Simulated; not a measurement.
The numbers below are computed, except where a source is named.
Es XXIV, 76 electrons, occupied as [Xe] 4f14 5d8.

Level of theory: Dirac Kohn-Sham, exchange-only PBE, spin-unpolarised, spherical densities, finite nucleus; open shells fill j = l - 1/2 first; Fermi nuclear charge, rms radius 5.85 fm (estimated from 0.836 A^(1/3) + 0.57 fm) (a radial shooting solver on a logarithmic mesh with Libxc functionals).

Energy parts (eV):
total: -919156.59
kinetic: 1176176.57
electron-nucleus: -2376536.51
Hartree: 295418.91
exchange: -14215.56

Orbitals (lengths in bohr, moments of r in powers of bohr):
orbital  occ.  eigenvalue (eV)  <1/r>
1s1/2       2        -139145.3  140.5
2s1/2       2        -27189.63  36.18
2p1/2       2        -26342.81  36.24
2p3/2       4        -20793.75  24.82
3s1/2       2        -7431.232  13.05
3p1/2       2        -7035.788  12.98
3p3/2       4        -5731.774  9.946
3d3/2       4        -5107.544  9.849
3d5/2       6        -4854.982  9.288
4s1/2       2        -2367.067  5.616
4p1/2       2        -2183.040  5.513
4p3/2       4        -1828.134  4.475
4d3/2       4        -1536.781  4.306
4d5/2       6        -1473.111  4.108
4f5/2       6        -1090.247  3.876
4f7/2       8        -1072.493  3.803
5s1/2       2        -935.3202  2.619
5p1/2       2        -857.5314  2.524
5p3/2       4        -757.4877  2.153
5d3/2       4        -638.9673  1.992
5d5/2       4        -622.1694  1.924
6s1/2       0        -487.8035  1.414
6p1/2       0        -454.0039  1.358
6p3/2       0        -417.0602  1.212

The highest occupied level is 5d5/2 at -622.17 eV. For comparison, the ionisation energy in NIST's Atomic Spectra Database is 638 eV (theoretical). In exact Kohn-Sham theory the highest level is minus the ionisation energy, but local and semilocal functionals leave it too shallow, through self-interaction and a potential that decays too fast; potentials with the right tail come closer.

Beside tabulated values, note that spin-unpolarised runs miss the spin-polarisation part of the exchange energy of open shells.

Cost: the calculation behind this took 0.17 s (wall time) on one thread (processor not recorded).
